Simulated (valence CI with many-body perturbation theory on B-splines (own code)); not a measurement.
# Level structure of Md⁷⁰⁺

Calculated by relativistic CI+MBPT: three valence electrons over a frozen Dirac-Fock core [Ar] 3d10, a basis of 11 s, 11 p, 9 d, 7 f, 5 g, 2 h, 1 i functions for each j, with the one-electron correlation potential Σ1, the two-electron term Σ2, the three-electron term Σ3, Breit, model QED; selected CI, second order for the rest (own B-spline code, finite nucleus).

No measured spectrum was set against this ion. As an estimate, large intervals hold to a few tenths of a per cent, small ones and those within an open d or f shell to about a per cent.

Levels 1 to 45 of 71, with energies above the lowest level, (4s^2 4p1/2) J=1/2. "Leading %" is the weight of the configuration and term that name the level; weights of strongly mixed levels are sums over their largest components and can fall short. In the jj column 3d3/2^4 stands for four electrons in 3d with j = 3/2.

| No. | Configuration | Term | J | E (eV) | Leading % | Second component | Leading jj |
| --- | --- | --- | --- | --- | --- | --- | --- |
| 1 | 4s2.4p | 2P° | 1/2 | 0.0 | 100 |  | 4s^2 4p1/2 (100 %) |
| 2 | 4s.4p2 | 4P | 1/2 | 176.4 | 48 | 32 % 4s.4p2 2S | 4s 4p1/2^2 (100 %) |
| 3 | 4s2.4p | 2P° | 3/2 | 529.6 | 100 |  | 4s^2 4p3/2 (100 %) |
| 4 | 4s.4p2 | 4P | 3/2 | 683.2 | 88 | 10 % 4s.4p2 2D | 4s 4p1/2 4p3/2 (100 %) |
| 5 | 4s.4p2 | 2D | 5/2 | 697.1 | 64 | 35 % 4s.4p2 4P | 4s 4p1/2 4p3/2 (99 %) |
| 6 | 4s.4p2 | 2D | 3/2 | 714.8 | 56 | 37 % 4s.4p2 2P | 4s 4p1/2 4p3/2 (95 %) |
| 7 | 4s.4p2 | 2P | 1/2 | 717.6 | 68 | 32 % 4s.4p2 4P | 4s 4p1/2 4p3/2 (100 %) |
| 8 | 4s2.4d | 2D | 3/2 | 793.4 | 95 |  | 4s^2 4d3/2 (95 %) |
| 9 | 4p3 | 2P° | 3/2 | 890.0 | 46 | 26 % 4p3 2D° | 4p1/2^2 4p3/2 (94 %) |
| 10 | 4s2.4d | 2D | 5/2 | 894.2 | 99 |  | 4s^2 4d5/2 (99 %) |
| 11 | 4s.4p.4d | 4F° | 3/2 | 933.6 | 76 | 18 % 4s.4p.4d 2D° | 4s 4p1/2 4d3/2 (98 %) |
| 12 | 4s.4p.4d | 4F° | 5/2 | 947.0 | 39 | 35 % 4s.4p.4d 2F° | 4s 4p1/2 4d3/2 (99 %) |
| 13 | 4s.4p.4d | 4D° | 1/2 | 967.2 | 54 | 40 % 4s.4p.4d 2P° | 4s 4p1/2 4d3/2 (100 %) |
| 14 | 4s.4p.4d | 2P° | 3/2 | 971.4 | 31 | 28 % 4s.4p.4d 4D° | 4s 4p1/2 4d3/2 (96 %) |
| 15 | 4s.4p.4d | 4P° | 5/2 | 1049.6 | 39 | 31 % 4s.4p.4d 4D° | 4s 4p1/2 4d5/2 (100 %) |
| 16 | 4s.4p.4d | 2F° | 7/2 | 1060.5 | 40 | 37 % 4s.4p.4d 4F° | 4s 4p1/2 4d5/2 (99 %) |
| 17 | 4s.4p.4d | 2F° | 5/2 | 1069.6 | 51 | 23 % 4s.4p.4d 2D° | 4s 4p1/2 4d5/2 (99 %) |
| 18 | 4s.4p.4d | 2P° | 3/2 | 1072.0 | 39 | 32 % 4s.4p.4d 2D° | 4s 4p1/2 4d5/2 (97 %) |
| 19 | 4p2.4d | 2D | 3/2 | 1135.4 | 43 | 32 % 4p2.4d 4F | 4p1/2^2 4d3/2 (99 %) |
| 20 | 4s2.4f | 2F° | 5/2 | 1160.5 | 99 |  | 4s^2 4f5/2 (99 %) |
| 21 | 4s2.4f | 2F° | 7/2 | 1193.8 | 98 |  | 4s^2 4f7/2 (98 %) |
| 22 | 4s.4p2 | 4P | 5/2 | 1220.1 | 64 | 36 % 4s.4p2 2D | 4s 4p3/2^2 (99 %) |
| 23 | 4s.4p2 | 2S | 1/2 | 1246.4 | 67 | 20 % 4s.4p2 4P | 4s 4p3/2^2 (100 %) |
| 24 | 4p2.4d | 2D | 5/2 | 1249.3 | 35 | 18 % 4p2.4d 4D | 4p1/2^2 4d5/2 (97 %) |
| 25 | 4s.4p2 | 2P | 3/2 | 1251.0 | 58 | 32 % 4s.4p2 2D | 4s 4p3/2^2 (99 %) |
| 26 | 4s.4p.4f | 4G | 5/2 | 1314.4 | 67 | 12 % 4s.4p.4f 4F | 4s 4p1/2 4f5/2 (99 %) |
| 27 | 4s.4p.4f | 4G | 7/2 | 1325.8 | 38 | 28 % 4s.4p.4f 2G | 4s 4p1/2 4f5/2 (98 %) |
| 28 | 4s.4p.4f | 2D | 5/2 | 1333.0 | 29 | 24 % 4s.4p.4f 2F | 4s 4p1/2 4f5/2 (98 %) |
| 29 | 4s.4p.4f | 4F | 3/2 | 1333.7 | 48 | 40 % 4s.4p.4f 2D | 4s 4p1/2 4f5/2 (99 %) |
| 30 | 4s.4p.4f | 4D | 7/2 | 1350.2 | 38 | 27 % 4s.4p.4f 4F | 4s 4p1/2 4f7/2 (99 %) |
| 31 | 4s.4p.4f | 2G | 9/2 | 1361.8 | 41 | 32 % 4s.4p.4f 4G | 4s 4p1/2 4f7/2 (100 %) |
| 32 | 4s.4p.4f | 2G | 7/2 | 1365.6 | 44 | 27 % 4s.4p.4f 2F | 4s 4p1/2 4f7/2 (99 %) |
| 33 | 4s.4p.4f | 2D | 5/2 | 1368.0 | 42 | 30 % 4s.4p.4f 2F | 4s 4p1/2 4f7/2 (96 %) |
| 34 | 4p3 | 4S° | 3/2 | 1412.7 | 54 | 44 % 4p3 2D° | 4p1/2 4p3/2^2 (98 %) |
| 35 | 4p3 | 2D° | 5/2 | 1414.5 | 92 |  | 4p1/2 4p3/2^2 (92 %) |
| 36 | 4p3 | 2P° | 1/2 | 1427.3 | 94 | 5 % 4s.4p.4d 2P° | 4p1/2 4p3/2^2 (94 %) |
| 37 | 4s.4p.4d | 4D° | 3/2 | 1476.5 | 45 | 34 % 4s.4p.4d 4P° | 4s 4p3/2 4d3/2 (100 %) |
| 38 | 4s.4p.4d | 4P° | 1/2 | 1476.8 | 83 | 15 % 4s.4p.4d 4D° | 4s 4p3/2 4d3/2 (99 %) |
| 39 | 4s.4p.4d | 4D° | 5/2 | 1477.5 | 44 | 24 % 4s.4p.4d 4F° | 4s 4p3/2 4d3/2 (95 %) |
| 40 | 4s.4p.4d | 2F° | 7/2 | 1483.5 | 43 | 43 % 4s.4p.4d 4F° | 4s 4p3/2 4d3/2 (98 %) |
| 41 | 4s.4p.4d | 2D° | 3/2 | 1502.5 | 60 | 18 % 4s.4p.4d 4P° | 4s 4p3/2 4d3/2 (96 %) |
| 42 | 4s.4p.4d | 2F° | 5/2 | 1509.3 | 64 | 16 % 4s.4p.4d 2D° | 4s 4p3/2 4d3/2 (96 %) |
| 43 | 4s.4p.4d | 2P° | 1/2 | 1511.4 | 69 | 23 % 4s.4p.4d 4D° | 4s 4p3/2 4d3/2 (95 %) |
| 44 | 4p2.4f | 2F° | 5/2 | 1513.9 | 41 | 30 % 4p2.4f 4G° | 4p1/2^2 4f5/2 (99 %) |
| 45 | 4p2.4f | 2F° | 7/2 | 1549.6 | 37 | 17 % 4p2.4f 4F° | 4p1/2^2 4f7/2 (99 %) |

The ionisation energy to 4s2 1S_0 of the next ion comes out as 5683.8 eV (NIST: 5680 ± 60 eV (theoretical)). All 71 levels together are meant to be complete up to 1807.3 eV.

Run time: the calculation behind this needed 98 s of wall time on one thread of Arm Neoverse V2. The host was shared with other jobs.
